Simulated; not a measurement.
These are the eigenvalues of the occupied orbitals of an atom or ion with whole-number occupations (eV). Calculated with a radial shooting solver on a logarithmic mesh with Libxc functionals: scalar-relativistic Kohn-Sham, PBEsol, spin-polarised, spherical densities, finite nucleus; Fermi nuclear charge, rms radius of each element as measured or else 0.836 A^(1/3) + 0.57 fm.

1s down: -144774.7
1s up: -144774.7
2s up: -29790.75
2s down: -29790.32
2p up: -24394.14
2p down: -24393.71
3s up: -9352.616
3s down: -9343.340
3p up: -7876.671
3p down: -7866.514
3d up: -6767.915
3d down: -6759.928
4s up: -3945.155
4s down: -3932.235
4p up: -3433.174
4p down: -3421.478
4d up: -2999.075
4d down: -2987.385
4f up: -2600.434

Which element is it, and in what charge state? The configuration may be excited. Open shells, if any, are filled with parallel spins first.

Answer. Z = 100, fermium, charge +49: Fm49+ in [Kr] 4d10 4f5. The list shows which subshells hold electrons but not how many an open one holds; the 1s level, -5320.4 hartree, gives Z - s = 103.2 by -(Z - s)^2/2, which with screening and relativity narrows Z to a few neighbours, and the depths of the outer levels then fix element, charge and occupations together.

The run behind this took 0.21 s of wall time on one thread (processor not recorded).
